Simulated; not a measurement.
Correlation energies from several functionals, in hartree. Species: In3+ [Kr] 4d10; No+ [Rn] 5f14 7s1; Ge4+ [Ar] 3d10; Ir49+ [Ar] 3d10. Calculated with a radial shooting solver on a logarithmic mesh with Libxc functionals: non-relativistic Kohn-Sham, PBE, spin-polarised, spherical densities, point nucleus. Every spin shell is full or empty, so the densities are truly spherical. Functionals are evaluated on that one density, not self-consistently.

functional	In3+	No+	Ge4+	Ir49+
PW92	-4.5284	-10.936	-2.6717	-3.6460
Wigner	-2.4850	-5.4703	-1.5131	-1.5613
PBEsol	-2.8480	-7.3349	-1.6082	-1.9148
LYP	-2.3859	-5.6243	-1.4042	-1.5693
P86	-2.8488	-7.3738	-1.5964	-2.2144
PW91	-2.7256	-7.0492	-1.5327	-1.8990
AM05	-4.2215	-10.361	-2.4679	-3.3936
OP (B88)	-2.3332	-5.5457	-1.3753	-1.5837
TPSS	-2.5231	-6.5871	-1.4116	-1.6665
SCAN	-2.4975	-6.6614	-1.4008	-1.6498
r2SCAN	-2.5108	-6.6668	-1.4093	-1.6555
Tao-Mo	-2.4362	-6.4748	-1.3462	-1.6053

Timing: 4 timed runs behind this needed 0.12 to 0.34 s of wall time each, on one thread (processor not recorded).
